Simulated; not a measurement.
Consider the formal exchange of groups at a C–Al bond: `[F][Al]([SbH2])[CH2]Cl` + `CBF` → `CB(F)CCl` + `[F][AlH][SbH2]`.

Calculated with an electronic-structure code (gas phase, PBE0-D4/def2-TZVP geometries, no zero-point term in ΔE). CCSD(T)/CBS is the MP2 limit (def2-TZVPP, def2-QZVPP) plus CCSD(T) − MP2 in def2-TZVPP, frozen cores. This one scheme is used for every species. DFT in def2-TZVPP. B3LYP here is the variant with VWN-RPA as its local correlation; programs differ in this. def2 core potentials past Kr. For Sb outer-core shells are correlated without core-valence functions, which leaves a few kJ/mol of doubt a bond. Each species was taken in one conformer, which may not be the lowest. Close contacts that the SMILES don't draw, and that count in the energies: Cl···Al 2.49 Å in `[F][Al]([SbH2])[CH2]Cl`.

```
             level  ΔE (kJ/mol)  difference from CCSD(T)/CBS
            PBE-D4          2.7                         -1.1
           PBE0-D4          1.4                         -2.4
           ωB97X-V         -0.2                         -4.0
            B2PLYP          1.3                         -2.5
            r2SCAN          4.7                          0.9
             B3LYP         -1.4                         -5.2
    MP2/def2-TZVPP          4.8                          1.0
SCS-MP2/def2-TZVPP          2.5                         -1.3
    MP2/def2-QZVPP          6.0                          2.2
     MP2/CBS(def2)          6.6                          2.8
       CCSD(T)/CBS          3.8                            0
```

Largest T1 diagnostic among the species: 0.014.

In def2-TZVPP, CCSD(T) changes the Hartree–Fock value by +9.9 kJ/mol (the triples alone add +2.4 kJ/mol) and MP2 changes it by +12.7 kJ/mol.

CCSD(T)/CBS has its own doubt, a few kJ/mol and more with outer-core shells, so smaller differences from it don't rank the levels.

Wall-clock times of runs on species here (6 to 10 atoms): PBE0-D4/def2-TZVPP single point (4 runs), 1.2 to 3.8 s each; wB97X-V/def2-TZVPP single point (4 runs), 2.8 to 9 s each; PBE0-D4/def2-TZVP relaxation (4 runs), 15 to 33 s each; PBE0-D4/def2-TZVP vibrational analysis (3 runs), 48 s to 1.7 min each. They ran on 2 to 4 threads of various AMD EPYC, Arm Neoverse and Intel Xeon processors. The hosts were shared, and the program was a development build.
